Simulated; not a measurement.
Values are calculated unless marked as measured or tabulated.
Task: Valence configurations of Np I (all share [Rn]). Code: a radial shooting solver on a logarithmic mesh with Libxc functionals. Model: Dirac Kohn-Sham, PBE, spin-unpolarised, spherical densities, finite nucleus; open shells are shared between the two j in proportion to 2j + 1; Fermi nuclear charge, rms radius 5.7436 fm. Order these by energy: 5f4 7s2 7p1; 5f4.5 6d0.5 7s2; 5f4 6d1.5 7s1.5; 5f1 6d2 7s2 7p2; 5f5 6d1 7s1; 5f4.5 7s1.5 7p1; 5f4.5 6d0.5 7s1.5 7p0.5; 5f4 6d1 7s2; 5f3 6d2 7s2.

Result: From the lowest, in eV above it: 5f4.5 6d0.5 7s2 0.000; 5f4 6d1 7s2 0.662; 5f4.5 6d0.5 7s1.5 7p0.5 1.496; 5f4 6d1.5 7s1.5 1.689; 5f4.5 7s1.5 7p1 2.064; 5f4 7s2 7p1 2.152; 5f5 6d1 7s1 2.221; 5f3 6d2 7s2 3.697; 5f1 6d2 7s2 7p2 26.361. NIST lists [Rn] 5f4 6d1 7s2 as the ground configuration; this level of theory puts 5f4.5 6d0.5 7s2 lower, by 0.662 eV. The energies are those of spherical spin-averaged densities, not of single terms. No valid solution was reached for [Rn] 5f6 6d1.

Timing: 10 timed runs behind this (1 unconverged or failed) lasted 0.27 to 2.8 s of wall time each (median 0.28 s), on one thread (processor not recorded).
